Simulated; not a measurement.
A set of 12 reactions (ligand exchange), with CCSD(T)/CBS values in kJ/mol:

```
                                                            reaction      ΔE
          `B[S][AlH2]` + `N[SiH]1CN1` → `BN[SiH]1CN1` + `[AlH2][SH]`   -55.4
                         `BC[SiH2]BO` + `BCS` → `BCSBO` + `BC[SiH3]`  -129.1
`C[N]([GeH3])[InH2]` + `CC(=O)O` → `CC(=O)[O][GeH3]` + `C[NH][InH2]`   -19.4
            `C[SiH](O)F` + `[OH][GeH3]` → `O[SiH](F)[O][GeH3]` + CH₄  -139.6
             `C[SiH](F)[SiH2]O` + `CCO` → `CCO[SiH](C)F` + `O[SiH3]`  -135.5
                `C/C=[CH]/[AlH2]` + `N=CO` → `N=C[O][AlH2]` + `C=CC`  -110.1
         `C[SiH2][GeH2][CH3]` + `BO` → `B[O][GeH2][CH3]` + `C[SiH3]`   -16.4
         `CN[SiH2]Cl` + `O[SiH](O)S` → `O[SiH](O)S[SiH2]Cl` + CH₃NH₂    -3.3
                      `B[S][AlH2]` + `CNBN` → `BNBNC` + `[AlH2][SH]`   -39.8
                `C=N[SiH2]N1BC1` + H₂Te → `C=N[SiH2][TeH]` + `B1CN1`     9.6
              `C[SiH](N)BF` + `O[SiH2]O` → `O[SiH2]OBF` + `C[SiH2]N`  -180.8
         `C/C=[CH]/[AlH2]` + `N[SiH3]` → `[AlH2][NH][SiH3]` + `C=CC`   -98.7
```

Program: an electronic-structure code. Geometries: PBE0-D4/def2-TZVP. ΔE: electronic, gas phase. CCSD(T)/CBS is the MP2 limit (def2-TZVPP, def2-QZVPP) plus CCSD(T) − MP2 in def2-TZVPP, frozen cores. This one scheme is used for every species. Double bonds are as drawn, so ΔE can hold a change between cis and trans. Functionals use def2-TZVPP. B3LYP here is the variant with VWN-RPA as its local correlation; programs differ in this. def2 core potentials past Kr. For Ge, In, Te outer-core shells are correlated without core-valence functions, which leaves a few kJ/mol of doubt a bond. Scalar relativity is left out up to krypton. One conformer a species, not always the lowest. Close contacts that the SMILES don't draw, and that count in the energies: S···B 2.14 Å in `BCSBO`.

Question: Give the mean, mean absolute and largest difference (level minus CCSD(T)/CBS, kJ/mol) for: PBE-D4, PBE0-D4, B3LYP-D4, B2PLYP, PBE, r2SCAN, B3LYP, CCSD/def2-TZVPP, HF/def2-QZVPP, MP2/def2-QZVPP, SCS-MP2/def2-QZVPP, HF/CBS(def2), MP2/CBS(def2), CCSD/CBS(def2). (An estimate is asked.)

Answer: The calculation gave: 
```tsv
level	mean	mean absolute	largest
PBE-D4	5.6	10.3	27.5
PBE0-D4	3.9	7.4	18.6
B3LYP-D4	-0.7	3.1	-8.2
B2PLYP	-1.6	3.5	-8.2
PBE	6.1	10.2	28.2
r2SCAN	-0.2	3.4	-8.3
B3LYP	0.2	4.8	-12.7
CCSD/def2-TZVPP	-0.6	4.3	10.2
HF/def2-QZVPP	-5.4	15.3	-26.4
MP2/def2-QZVPP	-2.6	4.0	-14.4
SCS-MP2/def2-QZVPP	-2.9	4.2	-11.4
HF/CBS(def2)	-5.5	15.4	-26.7
MP2/CBS(def2)	-2.2	4.2	-14.1
CCSD/CBS(def2)	-0.1	2.1	7.1
```

The largest T1 diagnostic in the set is 0.016, for `C[NH][InH2]` (customary mark 0.02).

CCSD(T)/CBS is a level of theory with its own doubt, and the functionals carry their triple-zeta basis error, so these figures describe this set and don't rank the functionals.

Wall-clock times of runs on species here (3 to 15 atoms): PBE-D4/def2-TZVPP single point (44 runs), 0.3 to 9.5 s each on 2 to 4 threads, plus one NVIDIA H100 GPU for 3 of the runs; B3LYP-D4/def2-TZVPP single point (44 runs), 0.35 to 22 s each on 2 to 4 threads, plus one NVIDIA H100 GPU for 3 of the runs; CCSD(T)/def2-TZVPP single point (44 runs), 0.55 s to 7.3 min each on 2 to 4 threads, plus one NVIDIA H100 GPU for 4 of the runs; PBE0-D4/def2-TZVP vibrational analysis (35 runs), 1.5 s to 11 min each on 2 to 4 threads, plus one NVIDIA H100 GPU for 2 of the runs. They ran on various AMD EPYC, Arm Neoverse and Intel Xeon processors (where recorded). Some hosts and some GPUs were shared, so the times are rough. The program was a development build.
